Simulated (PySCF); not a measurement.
Someone meant to run PySCF with MN15/STO-3G on C6H12O3, charge -1, doublet, geometry from GFN2-xTB (a state made from the parent by changing its charge; the spin is typed, not shown lowest) (in this run its highest filled SCF level lies above zero, so its values depend strongly on the basis, on diffuse functions most of all).

Input for PySCF:
```python
from pyscf import gto, scf, dft

mol = gto.Mole()
mol.atom = '''
    C     3.02837726    1.25865863   -0.05567488
    O     2.29640563    0.08432616    0.12022640
    C     0.93807368    0.23940587   -0.27244349
    C     0.07635208   -0.94151080    0.20697621
    C     0.64890599   -2.27225044   -0.28082145
    O    -1.22178217   -0.80629368   -0.25992180
    C    -2.02140714    0.29773754    0.38483942
    C    -2.89369560    0.88273900   -0.72117115
    O    -1.42644936    1.05132083    1.24070842
    H     2.60311937    2.08780157    0.52644175
    H     3.05648339    1.56331056   -1.11362965
    H     4.04599172    1.06045452    0.28582399
    H     0.87469961    0.31877746   -1.37015341
    H     0.50312279    1.14118400    0.17682840
    H     0.08505485   -0.91437779    1.31128330
    H     0.05923354   -3.09604081    0.11496539
    H     0.60847695   -2.30701069   -1.36794039
    H     1.68132179   -2.36573447    0.04646379
    H    -2.32546185    1.47554106   -1.46012803
    H    -3.64155625    1.53684625   -0.27183403
    H    -3.39551642    0.07574331   -1.25645332
'''
mol.basis = 'sto-3g'
mol.charge = -1
mol.spin = 1
mol.verbose = 5
mol.build()

mf = dft.UKS(mol)
mf.xc = 'mn5'
mf.kernel()
```

The log (banner, timings and long lists left out):

```
                                0.6834831         0.39951283
                                0.2222899         0.70011547
[INPUT] 1    0    [3    /1   ]  2.9412494         0.15591627
                                0.6834831         0.60768372
                                0.2222899         0.39195739

nuclear repulsion = 480.914148693548
number of shells = 39
number of NR pGTOs = 171
number of NR cGTOs = 57
basis = sto-3g
ecp = {}

******** <class 'pyscf.dft.uks.UKS'> ********
method = UKS
initial guess = minao
damping factor = 0
level_shift factor = 0
DIIS = <class 'pyscf.scf.diis.CDIIS'>
diis_start_cycle = 1
diis_space = 8
diis_damp = 0
SCF conv_tol = 1e-09
SCF conv_tol_grad = None
SCF max_cycles = 50
direct_scf = True
direct_scf_tol = 1e-13
number electrons alpha = 37  beta = 36
XC library pyscf.dft.libxc version 7.1.2
    S. Lehtola, C. Steigemann, M. J. T. Oliveira, and M. A. L. Marques,  SoftwareX 7, 1–5 (2018)
XC functionals = mn5
Traceback (most recent call last):
  File "input.py", line 35, in <module>
  File "<string>", line 2, in kernel
  File "site-packages/pyscf/scf/hf.py", line 2089, in scf
  File "site-packages/pyscf/dft/uks.py", line 184, in dump_flags
  File "site-packages/pyscf/dft/rks.py", line 367, in dump_flags
  File "site-packages/pyscf/dft/libxc.py", line 301, in xc_reference
  File "site-packages/pyscf/dft/libxc.py", line 1435, in _get_xc
  File "site-packages/pyscf/dft/libxc.py", line 1426, in _get_system_xc
  File "site-packages/pyscf/dft/libxc.py", line 1279, in __init__
  File "site-packages/pyscf/dft/libxc.py", line 686, in parse_xc
  File "site-packages/pyscf/dft/libxc.py", line 637, in parse_token
KeyError: "LibXCFunctional: name 'MN5' not found."
```

**Question.** Diagnose this run.

**Answer.** The functional is misspelt as mn5. The program stops before any SCF cycle: `KeyError: "LibXCFunctional: name 'MN5' not found."`. Mend: type mn15.
```diff
 mf = dft.UKS(mol)
-mf.xc = 'mn5'
+mf.xc = 'mn15'
 mf.kernel()
```
The mended run converges to -452.89191 Eh.
